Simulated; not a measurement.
Born–Oppenheimer molecular dynamics of C$_{2}$H$_{8}$OSSi (13 atoms, charge 0, multiplicity 1). It starts at the highest image of a converged band. Of that band: The profile has 2 maxima (images 2, 7) with wells between them (image 4): this band takes more than one step, which may be the mechanism or a detour left from its start path. Neighbouring images differ by up to 2.3 eV, so the band resolves the path poorly. A vibrational analysis at the climbing image gives one clearly imaginary mode, 1266i cm⁻¹: a first-order saddle point.

Level of theory: RKS B3LYP-D4/def2-SVP.

| Quantity | Value |
| --- | --- |
| ensemble | NVE (velocity Verlet) |
| time step | 0.5 fs |
| steps asked | 200 |
| starting velocities drawn for | 100 K |
| seed | 4018 |

First frame:

```xyz
13
Properties=species:S:1:pos:R:3
Si -0.271 0.386 0.507
S 2.232 -0.381 -0.095
O -1.726 -0.462 0.581
C -0.769 -1.495 0.201
H 0.725 -1.080 0.007
H 0.158 0.781 1.864
C -0.294 1.618 -0.883
H 2.491 -0.741 1.184
H -0.661 -2.288 0.959
H -0.964 -1.915 -0.800
H -1.241 2.180 -0.861
H 0.558 2.310 -0.817
H -0.238 1.087 -1.846
```

Q: How far do the bonds stretch over the last three quarters of this one trajectory? (Pairs bonded in most of those frames.)

A: 
| bond | mean (Å) | spread (Å) | shortest | longest |
| --- | --- | --- | --- | --- |
| Si1–S2 | 2.273 | 0.222 | 1.91 | 2.65 |
| Si1–O3 | 1.709 | 0.042 | 1.63 | 1.77 |
| Si1–H6 | 1.494 | 0.017 | 1.46 | 1.53 |
| Si1–C7 | 1.889 | 0.036 | 1.83 | 1.94 |
| S2–H8 | 1.356 | 0.007 | 1.34 | 1.37 |
| O3–C4 | 1.458 | 0.035 | 1.40 | 1.52 |
| C4–H5 | 1.136 | 0.107 | 0.97 | 1.29 |
| C4–H9 | 1.106 | 0.016 | 1.07 | 1.14 |
| C4–H10 | 1.106 | 0.017 | 1.07 | 1.15 |
| C7–H11 | 1.103 | 0.014 | 1.08 | 1.13 |
| C7–H12 | 1.104 | 0.008 | 1.09 | 1.12 |
| C7–H13 | 1.103 | 0.024 | 1.07 | 1.14 |

Mean temperature of the second half: 1467 K. The conserved energy stayed within 0.44 meV per atom of its start (net change 0.056 meV per atom), so the integration is sound. The system heated up, since it started high on the potential surface and ran downhill. A run of 0.1 ps of so small a system gives no equilibrium averages. The orbitals stay closed-shell, which can raise the energy where a bond breaks towards radicals; this wasn't checked here.

Run time: 9.2 min on 2 threads of Arm Neoverse V2 (shared host), peak memory 0.28 GiB.
